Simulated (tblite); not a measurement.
C₈H₁₀NP.
Atom-mapped SMILES: `[cH:1]1[cH:2][cH:3][c:4]([PH:5][CH:6]2[CH2:7][CH2:8]2)[n:9][cH:10]1` (hydrogens: H11 on C1; H12 on C2; H13 on C3; H14 on P5; H15 on C6; H16, H17 on C7; H18, H19 on C8; H20 on C10)

The geometry is computed with GFN2-xTB (gas phase).

Problem. What internal coordinates does the optimisation give?

Solution. 
| bond | length (Å) |
| --- | --- |
| C1–C2 | 1.387 |
| C2–C3 | 1.382 |
| C3–C4 | 1.393 |
| C4–P5 | 1.827 |
| P5–C6 | 1.843 |
| C6–C7, C6–C8 | 1.503 |
| C7–C8 | 1.492 |
| C4–N9 | 1.326 |
| N9–C10 | 1.321 |
| C1–C10 | 1.386 |
| C1–H11 | 1.079 |
| C2–H12 | 1.081 |
| C3–H13 | 1.080 |
| P5–H14 | 1.395 |
| C6–H15 | 1.086 |
| C7–H16, C8–H19 | 1.080 |
| C7–H17, C8–H18 | 1.080 |
| C10–H20 | 1.083 |

Bonds in one row agree within 0.01 Å and their mean is given. A selection of angles:
| angle | degrees |
| --- | --- |
| C2–C1–C10 | 118.2 |
| C1–C2–C3 | 118.8 |
| C2–C3–C4 | 118.4 |
| C3–C4–P5 | 121.9 |
| C3–C4–N9 | 122.8 |
| P5–C4–N9 | 115.3 |
| C4–P5–C6 | 97.2 |
| P5–C6–C7 | 118.4 |
| P5–C6–C8 | 118.8 |
| C7–C6–C8 | 59.5 |
| C6–C7–C8 | 60.2 |
| C4–N9–C10 | 118.4 |
| C1–C10–N9 | 123.3 |

Torsions: C3–C4–P5–C6 -60° (synclinal); C4–P5–C6–C7 100° (anticlinal); P5–C6–C7–C8 108° (anticlinal); P5–C6–C8–C7 -108° (anticlinal). The mirror-image conformer, all signs reversed, is as good.

The 6-membered ring C1–C2–C3–C4–N9–C10 has internal angles of 118.2° to 123.3°; it is planar, 0.00 Å rms from its mean plane, widest ring torsion 1°. The 3-membered ring C6–C7–C8 has internal angles of 59.5° to 60.3°. P5 (phosphine phosphorus) is pyramidal (angles 97.2°, 96.3° and 93.5°, sum 287.0°, 0.85 Å off the plane of its three neighbours). Of the pairs four or more bonds apart, C7···H13 is among the closest relative to their van der Waals radii: 3.01 Å, 104 % of the sum of Bondi's values. N9 (pyridine-type nitrogen) is bent (angle 118.4°). The 7 C–C bonds span 1.382 Å (C2–C3, aromatic) to 1.504 Å (C6–C7, drawn single), a spread of 0.122 Å.

Point group: C1 (no symmetry element, even within 0.4 Å). Its GFN2-xTB frequencies are all real (lowest 20 cm⁻¹). The numbers are those of one conformer. 3 starts were optimised and ended at 0.00, 0.07 and 0.15 kcal/mol (GFN2-xTB); the lowest of these is shown.

On one thread, Arm Neoverse V1 (aarch64), no GPU, on a shared host, this took 1.0 s. This is the geometry optimisation.
